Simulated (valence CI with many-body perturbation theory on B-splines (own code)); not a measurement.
## Level structure of Rf⁷¹⁺

Method: valence CI with perturbative core correlation (CI+MBPT): five valence electrons over a frozen Dirac-Fock core [Ar] 3d10, radial functions for each j: 11 s, 11 p, 10 d, 8 f, 5 g, 2 h, with the one-electron correlation potential Σ1 (screened to all orders), the two-electron term Σ2, the three-electron term Σ3, Breit, model QED; selected single and double excitations, second order for the rest, scaled by the run's own slope (own B-spline code, finite nucleus).

The last digits are not significant, and no measured levels were compared; by estimate large intervals hold to a few tenths of a per cent, small ones and those within an open d or f shell to about a per cent. Among the levels kept, up to 2200 cm⁻¹ of a level comes from second order outside the variational space, and about a tenth of that is noise between levels of different J, which matters for small intervals.

Levels 136 to 180 of 187, with energies above the lowest level, (4s^2 4p1/2^2 4p3/2) J=3/2. "Leading %" is the weight of the configuration and term that name the level; weights of strongly mixed levels are sums over their largest components and can fall short. In the jj column 3d3/2^4 stands for four electrons in 3d with j = 3/2. Lifetimes count E1, E2, E3, M1 and M2 decay at the calculated energies, and are blank where another channel may lead or the interval is too uncertain; long ones can be off by a factor of two.

```tsv
No.	Configuration	Term	J	E (× 10³ cm⁻¹)	Leading %	g	Lifetime	Leading jj
136	4s²4p4d4f	²D	5/2	13165	33	1.210	36.6 fs	4s^2 4p1/2 4d3/2 4f7/2 (93 %)
137	4s²4p²4d	²P	3/2	13201	44	1.204	370 fs	4s^2 4p3/2^2 4d5/2 (97 %)
138	4s²4p²4d	²D	5/2	13250	51	1.194	270 fs	4s^2 4p3/2^2 4d5/2 (96 %)
139	4s4p³4d	⁶D°	1/2	13315	48	2.192	267 fs	4s 4p1/2 4p3/2^2 4d3/2 (99 %)
140	4s4p³4d	⁶D°	3/2	13320	34	1.295	147 fs	4s 4p1/2 4p3/2^2 4d3/2 (87 %)
141	4s4p³4d	⁴F°	5/2	13338	36	1.212	292 fs	4s 4p1/2 4p3/2^2 4d3/2 (97 %)
142	4s4p³4d	⁴G°	7/2	13413	37	1.170	203 fs	4s 4p1/2 4p3/2^2 4d3/2 (98 %)
143	4s4p³4d	²G°	9/2	13504	46	1.149	244 fs	4s 4p1/2 4p3/2^2 4d3/2 (98 %)
144	4s4p³4d	⁴F°	3/2	13543	56	0.681	95.3 fs	4s 4p1/2 4p3/2^2 4d3/2 (96 %)
145	4s²4p4d4f	⁴H	9/2	13582	32	0.971	386 fs	4s^2 4p1/2 4d5/2 4f5/2 (98 %)
146	4s²4p4d4f	⁴G	7/2	13588	27	0.983	357 fs	4s^2 4p1/2 4d5/2 4f5/2 (98 %)
147	4s²4p4d4f	⁴F	5/2	13601	31	0.940	349 fs	4s^2 4p1/2 4d5/2 4f5/2 (97 %)
148	4s4p³4d	⁴D°	5/2	13615	26	1.309	51.6 fs	4s 4p1/2 4p3/2^2 4d3/2 (97 %)
149	4s4p³4d	²F°	7/2	13625	30	1.206	58.0 fs	4s 4p1/2 4p3/2^2 4d3/2 (93 %)
150	4s²4p4d4f	⁴D	3/2	13633	31	0.906	342 fs	4s^2 4p1/2 4d5/2 4f5/2 (97 %)
151	4s4p³4d	⁴D°	1/2	13636	65	0.510	63.1 fs	4s 4p1/2 4p3/2^2 4d3/2 (93 %)
152	4s4p³4d	⁴P°	3/2	13644	30	1.440	43.4 fs	4s 4p1/2 4p3/2^2 4d3/2 (96 %)
153	4s²4p4d4f	⁴D	1/2	13664	74	0.207	339 fs	4s^2 4p1/2 4d5/2 4f5/2 (98 %)
154	4s²4p4d4f	²I	11/2	13667	37	1.007	402 fs	4s^2 4p1/2 4d5/2 4f5/2 (93 %)
155	4s²4p4d4f	²F	7/2	13674	29	1.050	356 fs	4s^2 4p1/2 4d5/2 4f5/2 (96 %)
156	4s4p³4d	²D°	3/2	13681	27	0.994	48.6 fs	4s 4p1/2 4p3/2^2 4d3/2 (97 %)
157	4s4p³4d	²F°	5/2	13690	30	1.033	53.2 fs	4s 4p1/2 4p3/2^2 4d3/2 (98 %)
158	4s²4p4d4f	²D	5/2	13695	27	1.078	367 fs	4s^2 4p1/2 4d5/2 4f5/2 (96 %)
159	4s4p³4d	²G°	7/2	13698	60	1.039	45.6 fs	4s 4p1/2 4p3/2^2 4d3/2 (97 %)
160	4s4p³4d	²F°	5/2	13705	32	1.022	60.4 fs	4s 4p1/2 4p3/2^2 4d3/2 (97 %)
161	4s²4p4d4f	²G	9/2	13736	38	1.086	306 fs	4s^2 4p1/2 4d5/2 4f5/2 (90 %)
162	4s²4p4d4f	⁴D	3/2	13737	27	1.077	391 fs	4s^2 4p1/2 4d5/2 4f5/2 (97 %)
163	4s²4p4d4f	⁴P	1/2	13767	40	1.642	383 fs	4s^2 4p1/2 4d5/2 4f5/2 (98 %)
164	4s4p³4d	²P°	1/2	13842	45	0.660	30.7 fs	4s 4p1/2 4p3/2^2 4d3/2 (97 %)
165	4s²4p4d4f	⁴G	11/2	13842	57	1.195	648 fs	4s^2 4p1/2 4d5/2 4f7/2 (99 %)
166	4s4p³4d	²P°	3/2	13855	31	1.232	38.3 fs	4s 4p1/2 4p3/2^2 4d3/2 (93 %)
167	4s²4p²5s	⁴P	1/2	13861	45	1.995	18.3 fs	4s^2 4p1/2^2 5s (100 %)
168	4s²4p4d4f	⁴D	7/2	13864	36	1.218	503 fs	4s^2 4p1/2 4d5/2 4f7/2 (98 %)
169	4s4p³4d	²F°	5/2	13873	30	1.037	29.7 fs	4s 4p1/2 4p3/2^2 4d3/2 (91 %)
170	4s²4p4d4f	²I	13/2	13878	41	1.119	785 fs	4s^2 4p1/2 4d5/2 4f7/2 (99 %)
171	4s²4p4d4f	²G	9/2	13886	35	1.104	555 fs	4s^2 4p1/2 4d5/2 4f7/2 (98 %)
172	4s4p³4d	²P°	1/2	13895	35	1.119	29.6 fs	4s 4p1/2 4p3/2^2 4d3/2 (93 %)
173	4s4p³4d	²D°	3/2	13902	20	1.093	26.8 fs	4s 4p1/2 4p3/2^2 4d3/2 (79 %)
174	4s²4p4d4f	²P	3/2	13960	29	1.290	454 fs	4s^2 4p1/2 4d5/2 4f7/2 (97 %)
175	4s4p²4d4f	⁴H°	7/2	13964	43	0.685	2.46 ps	4s 4p1/2^2 4d3/2 4f5/2 (98 %)
176	4s²4p4d4f	²F	5/2	13968	37	1.074	456 fs	4s^2 4p1/2 4d5/2 4f7/2 (97 %)
177	4s²4p4d4f	²G	7/2	14025	37	1.064	441 fs	4s^2 4p1/2 4d5/2 4f7/2 (98 %)
178	4s²4p4d4f	²D	5/2	14027	33	1.205	398 fs	4s^2 4p1/2 4d5/2 4f7/2 (97 %)
179	4s²4p4d4f	⁴F	9/2	14027	36	1.166	358 fs	4s^2 4p1/2 4d5/2 4f7/2 (92 %)
180	4s²4p4d4f	²H	11/2	14028	36	1.086	437 fs	4s^2 4p1/2 4d5/2 4f7/2 (96 %)
```

Where two levels of one J and parity lie close, their mixing, g and order are uncertain.

Time and hardware: the run behind this took 5.4 min of wall time on one thread of Arm Neoverse V1. The host was shared with other jobs, which can slow a run.
